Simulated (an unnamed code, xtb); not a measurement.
## Two structures of ClFGeNNa

Structure X: a singlet given by its coordinates. Structure Y: a singlet given by its coordinates. Both are isolated molecules in the gas phase, relaxed with B3LYP-D3(BJ)/def2-SVP.

X (Å):

```yaml
atoms:
  - { symbol: Cl, position_ang: [0.8251, -1.7308, 1.0923] }
  - { symbol: F, position_ang: [-0.5830, 1.3662, 1.2203] }
  - { symbol: Ge, position_ang: [1.1270, -0.0111, -0.6486] }
  - { symbol: N, position_ang: [0.0436, 1.3079, -0.1223] }
  - { symbol: Na, position_ang: [-1.3700, -0.5548, 1.4776] }
```

Close contacts (Å): Cl1–Ge3 2.47, Cl1–Na5 2.52, F2–N4 1.48, F2–Na5 2.09, Ge3–N4 1.79, Ge3–Na5 3.32, N4–Na5 2.83.

Y (Å):

```xyz
5

Cl   -0.1016    0.6816   -2.4291
F    -1.6467    3.3946   -2.5322
Ge   -1.6302    2.0739   -1.3965
N    -2.2939    1.5411    0.0511
Na   -1.1421   -0.3808    0.0404
```

Close contacts (Å): Cl1–Ge3 2.31, Cl1–Na5 2.88, F2–Ge3 1.74, Ge3–N4 1.68, Ge3–Na5 2.89, N4–Na5 2.24.

Q: Which of the two would you expect CCSD(T)/def2-SVP + ΔMP2/def2-TZVPP electronic energies to favour?

A: Structure Y; the calculation gives E(Y) − E(X) = −118.7 kJ/mol.

How the difference moves with the method:

```csv
level,geometry,E(Y) − E(X) (kJ/mol),departure from the last row (kJ/mol),"job, with rough time for the two"
B3LYP-D3(BJ)/def2-SVP,B3LYP-D3(BJ)/def2-SVP,−56.2,+62.5,"optimisation, 1.9 min"
HF/def2-SVP,B3LYP-D3(BJ)/def2-SVP,−59.1,+59.6,part of the CCSD(T) run
MP2/def2-SVP,B3LYP-D3(BJ)/def2-SVP,−148.8,−30.1,part of the CCSD(T) run
CCSD(T)/def2-SVP,B3LYP-D3(BJ)/def2-SVP,−95.8,+22.9,single point
CCSD(T)/def2-SVP + ΔMP2/def2-TZVPP,B3LYP-D3(BJ)/def2-SVP,−118.7,,"single point, 62 s"
```

None of the levels shown reverses the order. The largest departure from CCSD(T)/def2-SVP + ΔMP2/def2-TZVPP is that of B3LYP-D3(BJ)/def2-SVP, 62.5 kJ/mol. Levels run at GFN2-xTB geometries aren't shown. The last row adds to CCSD(T) the change of the MP2 difference between the two basis sets, here −22.9 kJ/mol, a large step that makes the value less sure.

With harmonic frequencies from B3LYP-D3(BJ)/def2-SVP (ideal gas, rigid rotor, one conformer each, 400 K, 1 atm): on the last row, ΔE + ΔZPE = −118.1 kJ/mol. A mode under 50 cm⁻¹ makes harmonic enthalpies and free energies unreliable, so none is given.

The correlated steps freeze 17 core orbitals; the filled d shell of Ge is correlated; the last core shell of Na is correlated, in a basis made for valence electrons. Run with the unnamed code; the last row on 1 thread of Arm Neoverse V1 on a shared host.

Time and hardware: 14 timed runs behind this (inputs of 5 atoms), on one thread of Arm Neoverse V1. The machines were shared, so the times are rough. The unnamed code was a development build.
